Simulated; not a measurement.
## Molecular dynamics of F4Si

input.yaml

```yaml
crystal:
  periodic: [false, false, false]
  atoms:
    - { symbol: Si, position_ang: [0.000253, 0.0, 0.000242] }
    - { symbol: F, position_ang: [0.000202, 0.0, 1.584337] }
    - { symbol: F, position_ang: [1.493869, 0.0, -0.527445] }
    - { symbol: F, position_ang: [-0.746362, 1.293462, -0.527817] }
    - { symbol: F, position_ang: [-0.746362, -1.293462, -0.527817] }
basis:
  gaussian: { orbitals: def2-SVP }
hamiltonian:
  xc: r2scanh
  dispersion: d4
md:
  timestep: 2.0
  n_steps: 300
  ensemble: nve
  temperature: 200.0
  initial_velocities: maxwell_boltzmann
  seed: 135569
```

Launched with:

```bash
$ dft run input.yaml --threads 1 --pin off --max-ram 2048MiB --backend cpu --events-out ev --progress --plain --runs-dir out
```

It starts from a relaxed structure.

Output, in part (step lines, the closing report, with atoms numbered from 0):

```
md step     0: t =     0.00 fs  T =   200.0 K  F+E_penalty+E_count = -18734.86775350 eV  E_kin = 0.077556 eV  conserved = -18734.79019750 eV  (22 SCF iters)
md step     1: t =     2.00 fs  T =   184.9 K  F+E_penalty+E_count = -18734.86175963 eV  E_kin = 0.071703 eV  conserved = -18734.79005710 eV  (23 SCF iters)
md step     2: t =     4.00 fs  T =   146.6 K  F+E_penalty+E_count = -18734.84645369 eV  E_kin = 0.056860 eV  conserved = -18734.78959414 eV  (24 SCF iters)
md step     3: t =     6.00 fs  T =   103.3 K  F+E_penalty+E_count = -18734.82911643 eV  E_kin = 0.040058 eV  conserved = -18734.78905844 eV  (24 SCF iters)
md step     4: t =     8.00 fs  T =    75.3 K  F+E_penalty+E_count = -18734.81799760 eV  E_kin = 0.029210 eV  conserved = -18734.78878774 eV  (25 SCF iters)
md step     5: t =    10.00 fs  T =    73.0 K  F+E_penalty+E_count = -18734.81724257 eV  E_kin = 0.028292 eV  conserved = -18734.78895043 eV  (24 SCF iters)
md step     6: t =    12.00 fs  T =    90.3 K  F+E_penalty+E_count = -18734.82440451 eV  E_kin = 0.035002 eV  conserved = -18734.78940267 eV  (23 SCF iters)
md step     7: t =    14.00 fs  T =   110.3 K  F+E_penalty+E_count = -18734.83257794 eV  E_kin = 0.042759 eV  conserved = -18734.78981886 eV  (24 SCF iters)
[... lines left out ...]
md step   297: t =   594.00 fs  T =   104.1 K  F+E_penalty+E_count = -18734.82977151 eV  E_kin = 0.040371 eV  conserved = -18734.78940100 eV  (24 SCF iters)
md step   298: t =   596.00 fs  T =    64.3 K  F+E_penalty+E_count = -18734.81386037 eV  E_kin = 0.024933 eV  conserved = -18734.78892749 eV  (25 SCF iters)
md step   299: t =   598.00 fs  T =    45.0 K  F+E_penalty+E_count = -18734.80623130 eV  E_kin = 0.017464 eV  conserved = -18734.78876750 eV  (24 SCF iters)
md step   300: t =   600.00 fs  T =    52.5 K  F+E_penalty+E_count = -18734.80935139 eV  E_kin = 0.020345 eV  conserved = -18734.78900673 eV  (22 SCF iters)
Total energy: -18734.80935724 eV, -688.4915449688 hartree
Atom 0 at     0.015703    -0.015145     0.020835 Å, force    -0.256000     1.437275    -0.185683 eV/Å
Atom 1 at    -0.018234     0.004870     1.592768 Å, force     0.156566    -0.068047     0.424299 eV/Å
Atom 2 at     1.475181     0.003577    -0.551716 Å, force     0.757032    -0.053903     0.006412 eV/Å
Atom 3 at    -0.742215     1.263945    -0.534956 Å, force     0.032766     0.158029     0.136929 eV/Å
Atom 4 at    -0.736224    -1.250005    -0.535280 Å, force    -0.690363    -1.473354    -0.381957 eV/Å
Dipole moment:     0.041687    -0.050968     0.054138 e Å
```

The steps, from the saved trajectory:

```
time (fs)  T (K)  potential energy less start (eV)  conserved less start (meV/atom)
        0    200                             0.000                             0.00
       20     80                             0.047                             0.16
       40    103                             0.039                             0.20
       60    123                             0.030                             0.08
       80    147                             0.021                             0.06
      100     81                             0.047                             0.19
      120     58                             0.056                             0.25
      140    137                             0.025                             0.11
      160     70                             0.051                             0.12
      180     97                             0.041                             0.22
      200     33                             0.066                             0.28
      220    127                             0.029                             0.12
      240     64                             0.053                             0.14
      260    101                             0.040                             0.22
      280     58                             0.056                             0.24
      300     97                             0.040                             0.10
      320    135                             0.026                             0.10
      340     81                             0.047                             0.20
      360    113                             0.035                             0.17
      380    105                             0.037                             0.07
      400    186                             0.005                             0.05
      420     76                             0.049                             0.17
      440    115                             0.034                             0.15
      460    139                             0.024                             0.06
      480    133                             0.026                             0.08
      500     70                             0.052                             0.22
      520     69                             0.052                             0.20
      540    139                             0.024                             0.11
      560     54                             0.057                             0.16
      580     67                             0.053                             0.27
      600     52                             0.058                             0.24
```

The run went to its last step. The conserved energy stayed within 0.3 meV per atom of its start (net change 0.24 meV per atom), so the integration is sound. Over the second half the temperature averaged 0.50 of the 200 K drawn at the start: a run that starts near a minimum puts about half its kinetic energy into the potential. A run of 0.6 ps of so small a system gives no equilibrium averages.

The same pairs are bonded in the first frame and the last. Pairs count as bonded within 1.25 times the sum of covalent radii (0.12 Å more for H–H).

Last frame:

```xyz
5
Properties=species:S:1:pos:R:3
Si 0.016 -0.015 0.021
F -0.018 0.005 1.593
F 1.475 0.004 -0.552
F -0.742 1.264 -0.535
F -0.736 -1.250 -0.535
```

The run took 16 min on 1 thread of Arm Neoverse V1 (shared host), peak memory 0.15 GiB.
